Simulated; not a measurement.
Ligand-field states of NiBr2(CNMe)2 (C₄H₆Br₂N₂Ni) at its PBE-D4/def2-SVP geometry (relaxed as a triplet).

Cartesian coordinates in Å:
```
Ni 0.4906 -0.5151 1.4719
Br 1.1455 -2.7567 1.5209
Br 0.4029 1.1283 3.1295
C -1.2469 -0.5675 0.8026
N -2.3722 -0.6360 0.4544
C -3.7270 -0.7383 0.0820
H -4.3735 -0.7026 0.9827
H -3.9098 -1.6947 -0.4491
H -4.0075 0.1004 -0.5873
C 1.5642 0.2360 0.1478
N 2.3115 0.7013 -0.6377
C 3.2398 1.2489 -1.5451
H 4.1855 1.4947 -1.0202
H 2.8355 2.1772 -1.9978
H 3.4615 0.5240 -2.3547
```

CASSCF(8,5) on the Ni 3d shell in def2-SVP, averaged with equal weights over 10 triplets and 15 singlets, then SC-NEVPT2; no spin–orbit coupling. The space holds no ligand orbitals and no second d shell, so covalent complexes are described poorly.

Task: Estimate the states' energies above the lowest.

Result: 
| state | CASSCF (cm⁻¹) | NEVPT2 (cm⁻¹) |
| --- | --- | --- |
| triplet 1 | 0 | 0 |
| triplet 2 | 4758 | 7299 |
| triplet 3 | 5499 | 8281 |
| triplet 4 | 7654 | 11285 |
| triplet 5 | 9796 | 14050 |
| triplet 6 | 9817 | 14577 |
| triplet 7 | 11627 | 16721 |
| triplet 8 | 25245 | 26399 |
| triplet 9 | 25319 | 26638 |
| triplet 10 | 26158 | 28022 |
| singlet 1 | 16859 | 15165 |
| singlet 2 | 16967 | 15431 |
| singlet 3 | 21402 | 22430 |
| singlet 4 | 21985 | 23196 |
| singlet 5 | 23069 | 24900 |
| singlet 6 | 26823 | 25985 |
| singlet 7 | 28092 | 28309 |
| singlet 8 | 28692 | 29056 |
| singlet 9 | 30841 | 33358 |
| singlet 10 | 31659 | 34042 |
| singlet 11 | 32811 | 35095 |
| singlet 12 | 34004 | 37561 |
| singlet 13 | 34926 | 39234 |
| singlet 14 | 34988 | 39511 |
| singlet 15 | 66118 | 62655 |
The lowest NEVPT2 state is a triplet. It took 3.8 min on 2 threads of AMD EPYC 7R13 on a shared host, peak host memory 2.3 GiB.
